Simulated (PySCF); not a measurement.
## Unknowns

One computed conformer, no solvent model, one averaged value for each set of equivalent atoms, non-relativistic. PBE0/pcSseg-1 with gauge-including orbitals; geometry from GFN2-xTB; PySCF.

δ = σ(ref) − σ, references computed at the same level: ¹H (σref 31.72) and ¹³C (σref 186.93) against TMS. Splittings of carbon signals by F and P are missing where no couplings were computed. Where no couplings were computed, multiplicities follow the n + 1 count of equivalent neighbours, and m marks all less simple cases (inequivalent or close neighbours, rings, F or P nearby). Shifts are as computed. Against solution values, carbons near 30 ppm lie about +3 ppm off and those near 130 ppm about +5 ppm; carbons on Cl a further +6 ppm. Of 1211 compounds with measured shifts, 218 miss one by over three times the rms of a fit or turn the order of signals round; such compounds aren't used in these exercises. Carbons bonded to Cl come out too deshielded.

Question: C4H11NSi2. ¹H NMR (400 MHz, computed): δ 4.95 (s, 2H), 4.27 (s, 3H), 2.69 (s, 6H). ¹³C{¹H} NMR (computed): δ 120.1 (C), 111.4 (C), 40.7 (CH3). What is it?

Answer: `CN(C)[SiH2]C#C[SiH3]`. The formula gives 2 degrees of unsaturation (no ring in the answer). 3 carbon signals for 4 carbons: some carbons are equivalent by symmetry or fast rotation. Carbon types of the structure: 2 × C, 2 × CH3, leaving 5 H on heteroatoms. δC 120.1, 111.4: alkyne carbon. δC 40.7: methyl carbon bonded to N; the inductive effect lowers its shielding. δH 4.95: hydrogen on a silicon bonded to C, N. δH 2.69: hydrogen on a methyl carbon bonded to N; its carbon carries N, hence the downfield position.

This is the structure that produced the data.

Question: C5H5Cl3Si. ¹H NMR (300 MHz, computed): δ 7.60 (d, 1H), 6.68 (t, 1H), 6.44 (m, 1H), 4.76 (m, 2H). ¹³C{¹H} NMR (computed): δ 166.4 (C), 157.1 (CH), 136.2 (CH), 133.2 (CH), 119.5 (C). Give a structure.

Answer: `ClC(Cl)(Cl)C1=C[SiH2]C=C1`. Rings plus π bonds: 3 (1 ring in the answer). 5 carbon signals for 5 carbons: no two carbons are equivalent. Carbon types of the structure: 2 × C, 3 × CH, leaving 2 H on heteroatoms. δC 166.4: fully substituted alkene carbon. δC 157.1, 136.2, 133.2: alkene CH; the olefinic region. δC 119.5: allylic fully substituted sp3 carbon bonded to 3 Cl; 3 electronegative neighbours deshield it. δH 7.60, 6.68, 6.44: hydrogen on an alkene CH; attached to an sp2 carbon and in the plane of the double bond.

This is the structure that produced the data.

Question: C7H13PSi. ¹H NMR (300 MHz, computed): δ 4.96 (m, 1H), 4.41 (m, 3H), 2.33 (s, 3H), 2.31 (m, 3H), 2.14 (s, 3H). ¹³C{¹H} NMR (computed): δ 169.6, 155.6, 152.8, 126.7, 22.2, 16.7, 16.0. What is it?

Answer: `Cc1[pH]c([SiH3])c(C)c1C`. 7 carbon signals for 7 carbons: no two carbons are equivalent. Carbon types of the structure: 4 × C, 3 × CH3, leaving 4 H on heteroatoms. δC 169.6, 155.6, 152.8, 126.7: unsaturated ring carbon. δC 22.2, 16.7, 16.0: methyl carbon on an unsaturated ring; saturated and bonded to C and H only. δH 4.41: hydrogen on a silicon bonded to C. δH 2.33, 2.31, 2.14: hydrogen on a methyl carbon on an unsaturated ring.

The shifts were computed for this structure.

Time and hardware: 3 timed runs behind this (PBE0/pcSseg-1 NMR shielding; inputs of 14 to 22 atoms) needed 39 s to 2.5 min of wall time each, on one thread of AMD EPYC or AMD EPYC 7B13 (where recorded). Some hosts were shared with other jobs.
